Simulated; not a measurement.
Someone proposes this structure and relaxes it. H4O3Si2 (intended: SMILES O[SiH]1O[SiH2]O1), H6 moved onto Si4.

```xyz
9

O      2.5593     0.3271     0.4739
Si     1.1301    -0.4463    -0.0787
O     -0.0772    -0.4484     1.1402
Si    -1.0009     0.6029     0.1455
O      0.2092     0.6058    -1.0725
H     -0.7841    -0.7588    -0.3640
H      1.3519    -1.7697    -0.6807
H     -2.2362    -0.0437    -0.3224
H     -1.1522     1.9311     0.7588
```
Charge 0, spin multiplicity 1.

Method: PBE/def2-TZVP, restricted as run.

After 71 energy evaluations the energy has fallen by 111.3 kcal/mol and it rearranges, SMILES O=[SiH]O[SiH2]O. Against the start: No longer counted as bonds: Si2–O3 (1.72 → 4.30 Å), Si4–H6 (1.47 → 2.27 Å). Newly counted as bonds: O3–H6 (1.69 → 0.97 Å). The end point (C1): very flat minimum (lowest mode 14 cm⁻¹; its symmetry is not resolved).

Final geometry:
```xyz
9

O      2.5730     1.2182    -1.0046
Si     1.9267    -0.1310    -0.6818
O     -1.8740    -0.5749     1.2899
Si    -0.9768     0.3946     0.3035
O      0.4175    -0.4193    -0.1562
H     -2.3255    -1.3331     0.8890
H      2.5804    -1.4580    -0.8045
H     -1.7025     0.7248    -0.9564
H     -0.6189     1.5787     1.1212
```

Another start of this set ends 35.1 kcal/mol lower at this level (the intended structure, SMILES O[SiH]1O[SiH2]O1; Cs). Bonds are judged by distance (1.2 times the sum of covalent radii, 1.32 for bridging hydrogen, 1.5 where pieces are held stiffly; atoms across a flat four-ring of two O, N, S or halogen bridges, and doubly bridged s-block atoms, are not joined).
